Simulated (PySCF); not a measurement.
Geometry:
```csv
atom,x (Å),y (Å),z (Å)
C1,2.865,0.085,-0.251
C2,1.663,-0.010,-0.819
P3,0.192,0.726,-0.057
Se4,0.499,1.786,1.726
C5,-1.002,-0.663,0.036
C6,-2.374,-0.239,0.530
H7,3.749,-0.371,-0.706
H8,2.986,0.631,0.693
H9,1.511,-0.546,-1.764
H10,-0.345,1.495,-1.132
H11,-0.537,-1.393,0.719
H12,-1.046,-1.126,-0.965
H13,-2.851,0.473,-0.162
H14,-3.037,-1.111,0.625
H15,-2.296,0.249,1.513
```

Geometry: PBE0-D3(BJ)/def2-SVP; GIAO absolute shieldings from PySCF 2.14, gas phase, non-relativistic, averaged over equivalent atoms.

At WP04/pcSseg-1 (178 basis functions, 34 s wall time on 1 thread of an AMD EPYC 7R43 64-Core, shared host):
| atoms | σ (ppm) |
| --- | --- |
| C1 | 27.0 |
| C2 | 36.9 |
| C5 | 140.8 |
| C6 | 160.3 |
| P3 | 264.5 |
| Se4 | 2169.6 |
| H8 | 24.80 |
| H10 | 24.98 |
| H7 | 25.24 |
| H9 | 25.58 |
| H12 | 29.81 |
| H13/H14/H15 | 30.23 |
| H11 | 30.41 |

**Question.** Predict the values at PBE0/pcSseg-1 on the same geometry.

**Answer.** 
```
      atoms  σ at PBE0/pcSseg-1  change
         C1                36.0    +9.0
         C2                47.6   +10.7
         C5               154.2   +13.4
         C6               174.8   +14.5
         P3               303.2   +38.7
        Se4              2362.7  +193.1
         H8               24.10   -0.70
        H10               24.24   -0.74
         H7               24.51   -0.73
         H9               24.90   -0.68
        H12               29.45   -0.36
H13/H14/H15               29.93   -0.30
        H11               30.15   -0.26
```

The largest change is at Se4 (selenium bonded to P). Cost: 178 basis functions, 41 s wall time on 1 thread of an AMD EPYC 7R43 64-Core, shared host. The order of the carbon signals is the same at both levels.

Relativistic effects, spin–orbit coupling among them, are left out; they matter for Se and for the light atoms bonded to it.
